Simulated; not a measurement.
**From F to I: the HOMO–LUMO gap**

One atom is swapped for its congeners: C3H7F (2-fluoropropane) `CC(C)F`; C3H7Cl (2-chloropropane) `CC(C)Cl`; C3H7Br (2-bromopropane) `CC(C)Br`; C3H7I (2-iodopropane) `CC(C)I`. All are singlets with charge 0.

Shapes, held fixed at every level: PBE0-D4/def2-TZVP. Programs: an electronic-structure code. Values in eV.

```tsv
level	C3H7F	C3H7Cl	C3H7Br	C3H7I
SPW92/def2-TZVPP	7.95	6.59	5.52	4.32
B3LYP-D4/def2-TZVPP	9.88	8.61	7.38	5.95
BHLYP-D4/def2-TZVPP	12.59	11.24	10.12	8.39
r2SCAN0-D4/def2-TZVPP	11.26	9.62	8.27	6.73
wB97M-V/def2-TZVPP	14.25	13.13	12.20	10.55
wB97X-V/def2-TZVPP	14.79	13.67	12.53	10.82
```

At wB97X-V/def2-TZVPP the HOMO–LUMO gap falls at every step, from 14.79 to 10.82 eV. Every level shows the same order. For atoms past krypton def2 sets carry core potentials with scalar relativity. Relativity is left out for Br unless named. Orbital gaps aren't excitation energies, and the LUMO depends on the basis.

Timing: 24 timed runs behind this (inputs of 11 atoms) took 1 to 16 s of wall time each (median 4.4 s), on 2 to 4 threads of Arm Neoverse V1 or Arm Neoverse V2 (where recorded). Some hosts were shared with other jobs. The program was a development build.
